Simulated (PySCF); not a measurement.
Metal–ligand bonds in Ti(F)3–Y. All species are isolated molecules in the gas phase. One relaxed conformer stands for each flexible species; it need not be the lowest. Multiplicities are imposed; where one is given, others were not computed. All members: neutral, multiplicity 1. Level: B3LYP-D3(BJ)/def2-TZVP // PBE-D3(BJ)/def2-SVP (PySCF), beside PBE-D3(BJ)/def2-TZVP // PBE-D3(BJ)/def2-SVP (PySCF) at the same geometries. B3LYP has the VWN-RPA correlation part, as in Gaussian.  Orbital energies are measured against the vacuum level.

```csv
species,"HOMO, PBE (eV)","HOMO, B3LYP-D3(BJ) (eV)"
[Ti(F)4],-10.43,withheld
[Ti(F)3(OH)],-8.76,-10.29
[Ti(F)3(Cl)],-8.72,-9.94
[Ti(F)3(Br)],-8.09,-9.17
[Ti(F)3(CH3)],-7.37,-8.66
[Ti(F)3(NH2)],-7.04,-8.31
```

Problem. Fit y = a + b·x, y being the HOMO at the first level, to the 5 complete rows by least squares, with x = the PBE value in eV. Give a, b and the rms residual, and predict the withheld value.

Solution. Means of the 5 rows: x̄ = -7.996, ȳ = -9.274 eV. Σ(x − x̄)² = 2.4225 and Σ(x − x̄)(y − ȳ) = 2.5546, so b = 1.055 and a = ȳ − b·x̄ = -0.838 eV. The rms residual is 0.141 eV. At x = -10.43 the line gives -11.84 eV, outside the range of the fitted rows. The run for [Ti(F)4] gave -12.23 eV, so the line is off by 0.39 eV, more than twice the rms residual.

Codes: PySCF.
